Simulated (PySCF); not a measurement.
# Deuteron quadrupole couplings in `C#CCC[C@H](C)CCC`

Species: C₉H₁₆.
Geometry (GFN2-xTB, Å), atoms numbered from 1 in this order:
```
atom  x, y, z in Å
C1     3.5969    0.8116    1.2657
C2     2.7910    0.9474    0.3916
C3     1.8181    1.0928   -0.6719
C4     1.1400   -0.2399   -1.0118
C5     0.4080   -0.8831    0.1713
C6    -0.1015   -2.2666   -0.2334
C7    -0.7227   -0.0147    0.7424
C8    -1.8177    0.3789   -0.2476
C9    -2.9219    1.1718    0.4424
H10    4.3044    0.6992    2.0319
H11    1.0724    1.8341   -0.3738
H12    2.3307    1.4722   -1.5617
H13    1.9054   -0.9391   -1.3580
H14    0.4427   -0.0816   -1.8367
H15    1.1405   -1.0155    0.9771
H16   -0.7473   -2.2041   -1.1063
H17    0.7326   -2.9206   -0.4783
H18   -0.6624   -2.7212    0.5801
H19   -1.1842   -0.5669    1.5653
H20   -0.2909    0.8909    1.1739
H21   -1.3976    0.9848   -1.0524
H22   -2.2509   -0.5176   -0.6935
H23   -2.5228    2.0839    0.8814
H24   -3.3748    0.5828    1.2371
H25   -3.6990    1.4443   -0.2682
```

Level: PBE0/pcSseg-1 (PySCF, non-relativistic); Q(2H) = 0.00286 b; rigid geometry, the same for H and D, with no vibrational averaging.

Task: Rank these positions by the coupling χzz of a deuteron there, largest first.
A. H21 (methylene hydrogen)
B. H15 (methine hydrogen)
C. H13 (methylene hydrogen)
D. H24 (methyl hydrogen)
E. H10 (alkyne hydrogen)

Result: E (268 kHz), D (212 kHz), A (206 kHz), C (202 kHz), B (194 kHz).

Task: What are Vzz, η and χzz (234.96 MHz × Q × Vzz) at all hydrogens?

Result: 
```
atom  bonded to  bond length (Å)  Vzz (au)     η  χzz (kHz)
 H10         C1            1.049    0.3984  0.00        268
 H11         C3            1.093    0.3010  0.02        202
 H12         C3            1.095    0.2985  0.02        201
 H13         C4            1.093    0.3004  0.03        202
 H14         C4            1.092    0.3044  0.03        205
 H15         C5            1.097    0.2883  0.01        194
 H16         C6            1.088    0.3156  0.02        212
 H17         C6            1.088    0.3157  0.02        212
 H18         C6            1.088    0.3162  0.02        212
 H19         C7            1.093    0.3026  0.03        203
 H20         C7            1.092    0.3042  0.02        204
 H21         C8            1.091    0.3067  0.02        206
 H22         C8            1.091    0.3066  0.02        206
 H23         C9            1.088    0.3145  0.02        211
 H24         C9            1.088    0.3148  0.02        212
 H25         C9            1.088    0.3164  0.01        213
```

Task: How does χzz go with the bond length over the 16 C–H bonds?

Result: A straight-line fit has a slope of -14.9 kHz for each 0.01 Å, with a correlation coefficient of -1.00, over lengths from 1.049 to 1.097 Å. The longer bonds have the smaller couplings here.

Task: A static deuteron (I = 1) shows a doublet split by (3/2)χ, (3/4)χ(1 + η) and (3/4)χ(1 − η) with the field along z, y and x of the gradient. What are these for H16?

Result: With |χ| = 212.1 kHz and η = 0.015: 318, 162 and 157 kHz, to first order and without motion.

Isolated species at its GFN2-xTB geometry (one conformer only). GFN2-xTB bond lengths can be off by several hundredths of an ångström, more for odd bonds, and the gradients follow them. With a basis this small, the couplings can be 20 % off.

These values come from a run that also computed NMR shieldings. Time: 47 s of wall time; peak memory 1.1 GiB. Hardware: Arm Neoverse V1, one thread, shared host with 32 logical CPUs at a one-minute load of 8.6.
